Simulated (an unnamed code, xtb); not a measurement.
# Isomers of C2H8GeO in order of energy

9 gas-phase structures of C2H8GeO, found in a search over its isomers (lower ones may exist). Each was relaxed with GFN2-xTB; where two conformers were screened, the lower at r2SCAN-D4/def2-SVP is listed:

A. `CO[CH2][GeH3]`, a singlet
B. a singlet given by its coordinates
C. `C[C@H](O)[GeH3]`, a singlet
D. a singlet given by its coordinates
E. `[CH3][GeH]([CH3])[OH]`, a singlet
F. `OC[CH2][GeH3]`, a singlet
G. `C[O][GeH2][CH3]`, a singlet
H. `C[CH2][GeH2][OH]`, a singlet
I. `CC[O][GeH3]`, a singlet

D (Å):

```xyz
12

C    -1.0837    1.3444   -0.0553
C     0.4233   -1.0534   -1.0987
Ge   -0.7247   -0.5881    0.5411
O     1.2783    0.2364    1.5361
H    -0.2624    1.8113   -0.5995
H    -1.3452    1.9863    0.7864
H    -1.9454    1.3372   -0.7214
H     1.0603   -1.9199   -0.9174
H    -0.2473   -1.3239   -1.9132
H     1.0508   -0.2375   -1.4581
H     1.1608    1.1734    1.3562
H     1.9278   -0.0947    0.9097
```

Close contacts (Å): C1–Ge3 2.05, C2–Ge3 2.06, Ge3–O4 2.38, C1–H5 1.09, C1–H6 1.09, C1–H7 1.09, C2–H8 1.09, C2–H9 1.09, C2–H10 1.09, O4–H11 0.96, O4–H12 0.96.

B (Å):

```
atom    x (Å)    y (Å)    z (Å)
   C  -1.0641   0.5968  -0.3434
   C  -0.6063  -0.5849  -1.1927
  Ge  -1.5773  -2.3326  -0.7123
   O   0.0772  -2.6794   0.9680
   H  -0.5586   1.5212  -0.6279
   H  -2.1364   0.7526  -0.4574
   H  -0.8657   0.4152   0.7137
   H   0.4832  -0.6800  -1.1342
   H  -0.8327  -0.3778  -2.2425
   H  -0.4955  -3.2039  -1.6316
   H   0.6643  -1.9463   0.7583
   H   0.4924  -3.4784   0.6310
```

Close contacts (Å): C1–C2 1.53, C2–Ge3 2.06, Ge3–O4 2.38, C1–H5 1.09, C1–H6 1.09, C1–H7 1.09, C2–H8 1.10, C2–H9 1.09, Ge3–H10 1.67, O4–H11 0.96, O4–H12 0.96.

Question: Make a reasoned guess at their ranking by r2SCAN-D4/def2-SVP single-point energy.

Answer: Calculated order at r2SCAN-D4/def2-SVP: E (0.0), H (44.0), G (74.2), I (94.4), F (138.1), D (141.9), C (142.8), B (175.3), A (185.6) kJ/mol. Less than 1 kcal/mol parts F and D; D and C, so the order within those pairs means little.

Energies above the lowest of each column, in kJ/mol; the last columns are at B3LYP-D3(BJ)/def2-SVP geometries and were run for some of them only (a dash: not run or not comparable):

```tsv
structure	GFN2-xTB	HF/STO-3G	r2SCAN-D4/def2-SVP	B3LYP-D3(BJ)/def2-SVP	CCSD(T)/def2-SVP + ΔMP2/def2-TZVPP
E	3.0	0.0	0.0	0.0	0.0
H	0.0	43.2	44.0	37.8	48.9
G	30.9	30.0	74.2	67.6	91.4
I	10.2	48.9	94.4	–	–
F	97.2	95.1	138.1	–	–
D	77.0	263.0	141.9	–	–
C	102.3	109.2	142.8	–	–
B	73.9	331.8	175.3	–	–
A	104.2	85.0	185.6	–	–
```

CCSD(T)/def2-SVP + ΔMP2/def2-TZVPP puts E lowest of those it was run on; GFN2-xTB picks H. Some further structures that were screened fall inside this span and aren't listed. Flexible structures stand in one conformer each, not always the lowest. Frequencies (B3LYP-D3(BJ)/def2-SVP) were run for E, G, H alone. The ΔMP2 step shifts differences by up to 20.5 kJ/mol, which makes them less sure. ΔMP2 is the change of the MP2 energy from the smaller to the larger basis.

Over these structures GFN2-xTB departs from r2SCAN-D4/def2-SVP by 24.6 kJ/mol on average once a common shift is removed. The r2SCAN-D4/def2-SVP energy: about 2.7 s on a shared host (unnamed code, xtb 6.7.1).

Hardware used for the timed runs behind this: 2 threads of AMD EPYC 7R43 (Zen 3). The machines were shared, and the unnamed code was a development build.
